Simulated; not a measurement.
All-electron atom: Pu1.5+ in [Hg] 5f(up 3, down 3) 7s2 6p(up 2.5, down 2) (fractional occupations, a model configuration).

All-electron calculation, scalar-relativistic Kohn-Sham, PBEsol, spin-polarised, spherical densities, point nucleus. Program: a radial shooting solver on a logarithmic mesh with Libxc functionals.

Energy parts (eV):
total: -804431.55
kinetic: 956479.69
electron-nucleus: -2044932.18
Hartree: 297171.04
exchange-correlation: -13150.12

Orbitals (lengths in bohr, moments of r in powers of bohr; <r^-3> diverges for s and p1/2):
| orbital | occ. | eigenvalue (eV) | <1/r> | <r^-3> | <r^4> |
|---|---|---|---|---|---|
| 1s up | 1 | -122387.4 | 128.0 | - | 1.738e-07 |
| 1s down | 1 | -122387.4 | 128.0 | - | 1.738e-07 |
| 2s up | 1 | -23084.08 | 30.16 | - | 0.00002357 |
| 2s down | 1 | -23084.07 | 30.16 | - | 0.00002357 |
| 2p up | 3 | -19017.26 | 24.82 | 52110 | 0.00002200 |
| 2p down | 3 | -19017.24 | 24.82 | 52110 | 0.00002200 |
| 3s up | 1 | -5878.834 | 11.09 | - | 0.0008308 |
| 3s down | 1 | -5878.822 | 11.09 | - | 0.0008308 |
| 3p up | 3 | -4756.750 | 9.596 | 12750 | 0.001010 |
| 3p down | 3 | -4756.737 | 9.596 | 12750 | 0.001010 |
| 3d up | 5 | -3819.686 | 8.881 | 1388 | 0.0007815 |
| 3d down | 5 | -3819.673 | 8.881 | 1388 | 0.0007815 |
| 4s up | 1 | -1526.825 | 4.845 | - | 0.01661 |
| 4s down | 1 | -1526.805 | 4.845 | - | 0.01661 |
| 4p up | 3 | -1160.885 | 4.232 | 3390 | 0.02337 |
| 4p down | 3 | -1160.864 | 4.232 | 3390 | 0.02337 |
| 4d up | 5 | -805.1708 | 3.823 | 337.8 | 0.02917 |
| 4d down | 5 | -805.1470 | 3.824 | 337.8 | 0.02916 |
| 4f up | 7 | -432.0438 | 3.483 | 76.22 | 0.03242 |
| 4f down | 7 | -432.0199 | 3.483 | 76.22 | 0.03242 |
| 5s up | 1 | -352.8748 | 2.202 | - | 0.2913 |
| 5s down | 1 | -352.8269 | 2.202 | - | 0.2913 |
| 5p up | 3 | -238.4862 | 1.890 | 823.2 | 0.4859 |
| 5p down | 3 | -238.4407 | 1.890 | 823.2 | 0.4856 |
| 5d up | 5 | -121.5657 | 1.572 | 67.18 | 0.9878 |
| 5d down | 5 | -121.4950 | 1.572 | 67.23 | 0.9850 |
| 6s up | 1 | -64.5650 | 0.9399 | - | 6.906 |
| 6s down | 1 | -64.2437 | 0.9410 | - | 6.898 |
| 6p up | 2.5 | -37.1711 | 0.7469 | 133.5 | 16.61 |
| 6p down | 2 | -36.8123 | 0.7465 | 133.4 | 16.74 |
| 5f up | 3 | -17.2072 | 1.004 | 6.863 | 9.866 |
| 5f down | 3 | -16.9889 | 1.007 | 6.903 | 9.892 |
| 7s up | 1 | -13.9234 | 0.3714 | - | 232.9 |
| 7s down | 1 | -13.8525 | 0.3695 | - | 236.2 |

The highest occupied level is 7s down at -13.853 eV. Spin moment in Bohr magnetons: 0.5.

The calculation behind this took 0.76 s of wall time on one thread (processor not recorded).
